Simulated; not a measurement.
Results of a calculation; reference values are marked as such.
Species: the krypton ion Kr4+. Configuration: [Ar] 3d10 4s2 4p2. Code: a radial shooting solver on a logarithmic mesh with Libxc functionals. Model: scalar-relativistic Kohn-Sham, Wu-Cohen GGA, spin-polarised, spherical densities, finite nucleus; open shells are filled with parallel spins first; Fermi nuclear charge, rms radius 4.1884 fm.

Local quantities along the radius. ELF = 1/(1 + alpha^2) is the electron localisation function; alpha = (tau - tau_W)/tau_unif compares the Pauli kinetic energy density with that of the uniform gas (summed over spins). tau is taken from the large components.

```
   r/bohr * ELF (the largest magnitude, 1, reaches the edge; | marks zero)
 0.001395 |                                                      *
 0.001816 |                                                      *
 0.002346 |                                                      *
 0.003055 |                                                      *
 0.003977 |                                                      *
 0.005138 |                                                      *
  0.00669 |                                                      *
 0.008642 |                                                      *
  0.01125 |                                                      *
  0.01465 |                                                      *
  0.01893 |                                                     *
  0.02465 |                                                    *
  0.03209 |                                                *
  0.04146 |                                   *
  0.05398 |                   *
  0.07029 |                *
   0.0908 |                            *
   0.1182 |                                        *
   0.1527 |                                         *
   0.1989 |                            *
    0.259 |             *
   0.3345 |                        *
   0.4356 |                                        *
   0.5672 |                                         *
   0.7326 |                             *
    0.954 |            *
    1.242 |                    *
    1.605 |                                         *
    2.089 |                                         *
    2.699 |                    *
    3.514 | *
    4.576 *
```

On this mesh the ELF has minima near r = 0.061, 0.26, 1.1 bohr, which separate the shells, and maxima near 0.0016 (1.00), 0.13 (0.78), 0.50 (0.78), 1.8 (0.80).

Self-consistent cycle (total energy in hartree, residual of the potential): 1: -2773.956888, 1e+01; 2: -2781.834678, 6e+00; 3: -2785.036812, 6e-01; 4: -2785.074632, 5e-01; 5: -2785.103129, 1e-01; 6: -2785.104927, 1e-02; 7: -2785.104930, 4e-03; 8: -2785.104926, 1e-04; 9: -2785.104926, 3e-05; 10: -2785.104926, 1e-05; 11: -2785.104926, 2e-06; 12: -2785.104926, 3e-06; 13: -2785.104926, 1e-08; 14: -2785.104926, 3e-09.

The run behind this took 0.22 s on one thread of Arm Neoverse N1. The host was shared with other jobs.
